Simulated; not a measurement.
A set of 12 reactions (substitution), with CCSD(T)/CBS values in kJ/mol:

```tsv
reaction	ΔE
`[CH3][Al]([OH])[C](=N)Cl` + H₂Se → `N=C(Cl)[SeH]` + `[CH3][AlH][OH]`	66.9
`BCI` + `[OH][AlH][Cl]` → `BC[O][AlH][Cl]` + HI	93.1
`C=N[CH2][GaH][OH]` + `N[SiH3]` → `C=NCN[SiH3]` + `[OH][GaH2]`	55.2
`O/C=C/[SiH2][SiH3]` + CH₃OH → `CO/C=C/O` + `[SiH3][SiH3]`	81.7
`C=CCCC` + CH₃NH₂ → `CCCNC` + `C=C`	33.4
`CB1N=C1C` + `[OH][In]([Cl])[Br]` → `C[O][In]([Cl])[Br]` + `CB1C=N1`	95.1
`C[SiH](F)[SiH2]F` + `N=S=O` → `CN=S=O` + `F[SiH2][SiH2]F`	66.4
`N=C([SiH3])Cl` + H–F → `N=C(F)[SiH3]` + HCl	14.2
`C[O][Sn]([F])([F])[O]C` + `N=C(N)O` → `C/N=C(\N)O` + `C[O][Sn]([OH])([F])[F]`	-42.9
`C[NH][ZnH]` + `COB(O)Cl` → `COB(Cl)OC` + `[NH2][ZnH]`	2.8
`CC(C)C(C)C(C)C` + `O[SiH](F)[O][GeH3]` → `CO[SiH](F)[O][GeH3]` + `CCC(C)C(C)C`	52.2
`C[SiH]([AlH2])O[SiH3]` + `[F][Hf]([F])([F])[SH]` → `C[S][Hf]([F])([F])[F]` + `[AlH2][SiH2]O[SiH3]`	60.1
```

Gas-phase electronic energies from the program, PBE0-D4/def2-TZVP geometries. CCSD(T)/CBS adds triple-zeta CCSD(T) − MP2 to the extrapolated MP2 energy (def2 sets, frozen cores). This one scheme is used for every species. Double bonds are as drawn, so ΔE can hold a change between cis and trans. DFT in def2-TZVPP. B3LYP here is the variant with VWN-RPA as its local correlation; programs differ in this. Elements past krypton have def2 core potentials. For Br, Ga, Ge, Hf, I, In, Se, Sn outer-core shells are correlated without core-valence functions, which leaves a few kJ/mol of doubt a bond. Scalar relativity is left out up to krypton. Each species was taken in one conformer, which may not be the lowest. Close contacts that the SMILES don't draw, and that count in the energies: I···B 2.50 Å in `BCI`; H···Hf 2.70 Å in `C[S][Hf]([F])([F])[F]`.

Question: Give the mean, mean absolute and largest difference (level minus CCSD(T)/CBS, kJ/mol) for: PBE-D4, r2SCAN-D4, PBE0-D4, B3LYP-D4, ωB97X-V, ωB97M-V, r2SCAN, PBE0, B3LYP, HF/def2-TZVPP, MP2/def2-TZVPP, CCSD/def2-TZVPP, MP2/def2-QZVPP, SCS-MP2/def2-QZVPP. (An estimate is asked.)

Answer: the program gave:
```tsv
level	mean	mean absolute	largest
PBE-D4	-3.0	3.9	-7.9
r2SCAN-D4	-2.5	3.5	-10.3
PBE0-D4	-2.6	4.2	-10.1
B3LYP-D4	-5.0	5.8	-20.1
ωB97X-V	-6.4	6.7	-23.3
ωB97M-V	-3.4	4.6	-16.0
r2SCAN	-2.7	3.8	-10.4
PBE0	-3.1	5.1	-10.2
B3LYP	-5.9	6.9	-19.5
HF/def2-TZVPP	-9.7	12.6	-39.3
MP2/def2-TZVPP	1.3	3.7	-7.6
CCSD/def2-TZVPP	-3.3	4.0	-14.0
MP2/def2-QZVPP	2.6	4.9	11.0
SCS-MP2/def2-QZVPP	-1.0	1.9	-6.0
```

The largest T1 diagnostic in the set is 0.020, for `N=S=O` (customary mark 0.02).

CCSD(T)/CBS is a level of theory with its own doubt, and the functionals carry their triple-zeta basis error, so these figures describe this set and don't rank the functionals.

Wall times of runs on species here (2 to 26 atoms): PBE-D4/def2-TZVPP single point (48 runs), 0.2 to 17 s each on 2 to 6 threads, plus one NVIDIA H100 GPU for 4 of the runs; B97M-V/def2-TZVPP single point (39 runs), 0.45 to 46 s each on 2 to 6 threads, plus one NVIDIA H100 GPU for 4 of the runs; wB97M-V/def2-TZVPP single point (48 runs), 0.55 to 35 s each on 2 to 6 threads, plus one NVIDIA H100 GPU for 4 of the runs; PBE0-D4/def2-TZVP vibrational analysis (35 runs), 1.2 s to 4.1 min each on 2 to 4 threads, plus one NVIDIA H100 GPU for 4 of the runs. They ran on various AMD EPYC, Arm Neoverse and Intel Xeon processors (where recorded). Some hosts and some GPUs were shared, so the times are rough. The program was a development build.
